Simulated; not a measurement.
Reactions of `NB(Cl)[O][GeH3]`.

Computed with an electronic-structure code on PBE0-D4/def2-TZVP structures; ΔE is electronic, products minus reactants. CCSD(T)/CBS adds triple-zeta CCSD(T) − MP2 to the extrapolated MP2 energy (def2 sets, frozen cores). This one scheme is used for every species, atoms too. Functionals use def2-TZVPP. B3LYP here is the variant with VWN-RPA as its local correlation; programs differ in this. No spin–orbit coupling; open shells (•) take unrestricted orbitals. Spin–orbit coupling would lower the free atoms: a little for B, Cl, O; clearly for Ge. Bonds to Ge are less sure, by a few kJ/mol each and by 10 to 20 or more in all where they break to atoms, as the def2 sets lack core-valence functions. Scalar relativity is left out up to krypton. One conformer a species, not always the lowest.

```csv
reaction,B3LYP-D4 (kJ/mol),PBE0-D4 (kJ/mol),B2PLYP (kJ/mol),HF/CBS(def2) (kJ/mol),CCSD(T)/CBS(def2) (kJ/mol)
`NB(Cl)[O][GeH3]` → B• + Cl• + Ge• + 5 H• + N• + O•,3543,3537,3512,2564,3552
`NB(Cl)[O][GeH3]` + `CCC#N` → `C[CH]([GeH3])C#N` + `NB(O)Cl`,38,29,39,60,32
`NB(Cl)[O][GeH3]` + `[SiH3]Cl` → `Cl[SiH2][GeH3]` + `NB(O)Cl`,2,-12,6,27,2
`NB(Cl)[O][GeH3]` + `C#C[SiH3]` → `C#[C][GeH3]` + `NB(Cl)O[SiH3]`,-42,-42,-44,-49,-46
`NB(Cl)[O][GeH3]` + HCl → `NB(Cl)Cl` + `[OH][GeH3]`,39,32,35,48,38
`NB(Cl)[O][GeH3]` + `OC=S` → `NB(Cl)OC=S` + `[OH][GeH3]`,14,14,13,17,14
`NB(Cl)[O][GeH3]` + `CN[SiH2]F` → `C[N]([GeH3])[SiH2]F` + `NB(O)Cl`,14,8,15,27,8
`NB(Cl)[O][GeH3]` + `OCC1CO1` → `NB(Cl)CO` + `[GeH3][O]C1CO1`,146,144,150,164,153
`NB(Cl)[O][GeH3]` + `BC(=C)O` → `BC(=C)[O][GeH3]` + `NB(O)Cl`,0,-1,0,6,-1
`NB(Cl)[O][GeH3]` + NH₃ → `NB(N)Cl` + `[OH][GeH3]`,27,23,25,29,28
```

Largest T1 diagnostic: 0.018, for `OC=S`.

Wall-clock times of runs on species here (2 to 13 atoms): PBE0-D4/def2-TZVPP single point (23 runs), 0.2 to 15 s each on 2 to 4 threads, plus one NVIDIA H100 GPU for one of the runs; PBE0-D4/def2-TZVP vibrational analysis (19 runs), 1.5 s to 6.5 min each on 2 to 4 threads, plus one NVIDIA H100 GPU for one of the runs. They ran on various AMD EPYC, Arm Neoverse and Intel Xeon processors (where recorded). Some hosts and some GPUs were shared, so the times are rough. The program was a development build.
